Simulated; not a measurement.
**Molecular dynamics of C$_{3}$H$_{9}$BFOP**

Input file:

```yaml
crystal:
  periodic: [false, false, false]
  atoms:
    - { symbol: C, position_ang: [0.119821, -1.957648, -0.605493] }
    - { symbol: C, position_ang: [-0.20722, -0.517338, -0.090808] }
    - { symbol: C, position_ang: [1.15649, 0.287826, -0.155701] }
    - { symbol: O, position_ang: [2.330645, -0.538294, 0.290962] }
    - { symbol: B, position_ang: [-1.171799, 0.487586, -0.980869] }
    - { symbol: F, position_ang: [-1.413977, 0.344604, -2.249073] }
    - { symbol: P, position_ang: [-1.647137, 2.124864, -0.289449] }
    - { symbol: H, position_ang: [-0.298578, -2.643837, 0.149625] }
    - { symbol: H, position_ang: [-0.356334, -2.176548, -1.598182] }
    - { symbol: H, position_ang: [1.264131, -2.179148, -0.692646] }
    - { symbol: H, position_ang: [-0.462211, -0.496413, 0.964231] }
    - { symbol: H, position_ang: [1.473411, 0.596467, -1.176774] }
    - { symbol: H, position_ang: [1.034342, 1.20921, 0.413878] }
    - { symbol: H, position_ang: [2.019356, -0.842157, 1.278363] }
    - { symbol: H, position_ang: [-2.163983, 1.594684, 0.924761] }
    - { symbol: H, position_ang: [-2.954276, 2.157864, -0.808013] }
basis:
  gaussian: { orbitals: STO-3G }
hamiltonian:
  xc: pbe
  dispersion: d4
md:
  timestep: 0.5
  n_steps: 266
  ensemble: nvt_langevin
  temperature: 300.0
  initial_velocities: maxwell_boltzmann
  seed: 336966
  friction: 0.02
scf:
  lower_state_search: "off"
```

Command:

```bash
$ dft run input.yaml --threads 1 --pin off --max-ram 2048MiB --backend cpu --events-out ev --progress --plain --runs-dir out
```

It goes on from the last frame of an earlier run, with new velocities.

Output, in part (step lines, the closing report, with atoms numbered from 0):

```
md step     0: t =     0.00 fs  T =   281.2 K  F+E_penalty+E_count = -17753.09156669 eV  E_kin = 0.581670 eV  (15 SCF iters)
[... lines left out ...]
Total energy: -17753.23472704 eV, -652.4193426440 hartree
Atom 0 at    -0.235491    -1.901400    -1.069417 Å, force     0.479416    -1.119132     0.502809 eV/Å
Atom 1 at    -0.151222    -0.558079    -0.289294 Å, force     0.779350     0.405014     1.611423 eV/Å
Atom 2 at     1.324137     0.068716    -0.365702 Å, force     0.497957    -0.582969    -1.275698 eV/Å
Atom 3 at     2.500304    -0.739186     0.126677 Å, force    -1.168163    -0.015396    -2.239882 eV/Å
Atom 4 at    -1.176963     0.519366    -0.909090 Å, force     0.432255     0.357377     2.145310 eV/Å
Atom 5 at    -1.503261     0.329020    -2.138633 Å, force    -0.723160    -0.188254    -2.429027 eV/Å
Atom 6 at    -1.810702     2.082934     0.031653 Å, force    -0.748325    -1.135509     0.790232 eV/Å
Atom 7 at    -1.228659    -2.381467    -0.857309 Å, force     0.463146     0.266006    -0.523540 eV/Å
Atom 8 at    -0.091544    -1.693053    -2.149224 Å, force    -0.388070    -0.179150     0.004563 eV/Å
Atom 9 at     0.553956    -2.674187    -0.791086 Å, force    -0.597763     1.006099     0.018285 eV/Å
Atom 10 at    -0.321269    -0.703000     0.801171 Å, force    -0.418994    -0.310406    -0.115546 eV/Å
Atom 11 at     1.387906     0.189251    -1.479461 Å, force     1.116776     0.072726     0.236998 eV/Å
Atom 12 at     1.410302     1.080877     0.084019 Å, force    -0.556565     0.267235     0.144960 eV/Å
Atom 13 at     2.437157    -0.504061     1.100513 Å, force    -0.055978     0.232132     1.783639 eV/Å
Atom 14 at    -1.968520     1.306918     1.249474 Å, force     0.281720     0.638196    -0.532205 eV/Å
Atom 15 at    -3.194521     1.810868    -0.287662 Å, force     0.606397     0.286030    -0.122323 eV/Å
Dipole moment:    -0.219355     0.069939     0.109739 e Å
```

The steps, from the saved trajectory:

| time (fs) | T (K) | potential energy less start (eV) |
| --- | --- | --- |
| 0 | 281 | 0.000 |
| 4 | 241 | 0.028 |
| 8 | 252 | 0.005 |
| 12 | 259 | -0.111 |
| 16 | 320 | -0.168 |
| 20 | 291 | -0.119 |
| 24 | 230 | 0.011 |
| 28 | 258 | -0.019 |
| 32 | 389 | -0.170 |
| 36 | 314 | -0.033 |
| 40 | 252 | 0.045 |
| 44 | 260 | -0.006 |
| 48 | 235 | 0.035 |
| 52 | 384 | -0.157 |
| 56 | 302 | -0.127 |
| 60 | 232 | 0.040 |
| 64 | 257 | -0.056 |
| 68 | 299 | -0.087 |
| 72 | 266 | 0.026 |
| 76 | 289 | -0.037 |
| 80 | 374 | -0.156 |
| 84 | 289 | -0.083 |
| 88 | 237 | 0.005 |
| 92 | 278 | -0.188 |
| 96 | 295 | -0.217 |
| 100 | 288 | -0.114 |
| 104 | 322 | -0.238 |
| 108 | 220 | -0.061 |
| 112 | 281 | -0.160 |
| 116 | 315 | -0.204 |
| 120 | 219 | -0.033 |
| 124 | 276 | -0.137 |
| 128 | 240 | -0.069 |
| 132 | 208 | -0.078 |

All steps were run. A run of 0.13 ps of so small a system gives no equilibrium averages. Limits of this set-up: minimal basis.

The same pairs are bonded in the first frame and the last. Pairs count as bonded within 1.25 times the sum of covalent radii (0.12 Å more for H–H).

Last frame:

```xyz
16
Properties=species:S:1:pos:R:3
C -0.235 -1.901 -1.069
C -0.151 -0.558 -0.289
C 1.324 0.069 -0.366
O 2.500 -0.739 0.127
B -1.177 0.519 -0.909
F -1.503 0.329 -2.139
P -1.811 2.083 0.032
H -1.229 -2.381 -0.857
H -0.091 -1.693 -2.149
H 0.554 -2.674 -0.791
H -0.321 -0.703 0.801
H 1.388 0.189 -1.480
H 1.410 1.081 0.084
H 2.437 -0.504 1.101
H -1.968 1.307 1.250
H -3.195 1.811 -0.288
```

The run took 7.6 min on 1 thread of Intel(R) Xeon(R) 6975P-C (Granite Rapids) (shared host), peak memory 0.11 GiB.
